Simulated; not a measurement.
Reactions of C₃H₃F₃S, SMILES `C=CSC(F)(F)F`.

Calculated with an electronic-structure code (gas phase, PBE0-D4/def2-TZVP geometries, no zero-point term in ΔE). CCSD(T)/CBS is the MP2 limit (def2-TZVPP, def2-QZVPP) plus CCSD(T) − MP2 in def2-TZVPP, frozen cores. This one scheme is used for every species, atoms too. DFT in def2-TZVPP. No spin–orbit coupling; open shells (•) take unrestricted orbitals. Spin–orbit coupling would lower the free atoms: a little for C, F, S. One conformer a species, not always the lowest.

| reaction | HF/CBS(def2) (kJ/mol) | CCSD/CBS(def2) (kJ/mol) | B2PLYP (kJ/mol) |
| --- | --- | --- | --- |
| `C=CSC(F)(F)F` + `OBF` → `FBOC(F)(F)F` + `C=CS` | -45 | -15 | -13 |
| `C=CSC(F)(F)F` → 3 C• + 3 F• + 3 H• + S• | 2745 | 3893 | 3939 |
| `C=CSC(F)(F)F` + `OCF` → `FCOC(F)(F)F` + `C=CS` | -52 | -26 | -25 |
| `C=CSC(F)(F)F` + `C1=CN1` → `C=CN1C=C1` + `FC(F)(F)S` | -7 | 2 | 0 |
| `C=CSC(F)(F)F` + `O[Si](O)(O)O` → `C=CO[Si](O)(O)O` + `FC(F)(F)S` | 16 | 32 | 31 |

Task: Give the CCSD(T)/CBS values in the same order. (An estimate is asked.)

Result: The calculation gave: -10, 3984, -22, 3, 35 kJ/mol.

Largest T1 diagnostic: 0.013, for `OBF`.

Wall-clock times of runs on species here: CCSD(T)/def2-QZVPP single point (3 runs), 34 s to 5.6 min each. They ran on 2 to 4 threads of Intel Xeon Platinum 8488C (where recorded), plus one NVIDIA H100 GPU for one of the runs. Some shared hosts and GPUs; development build.
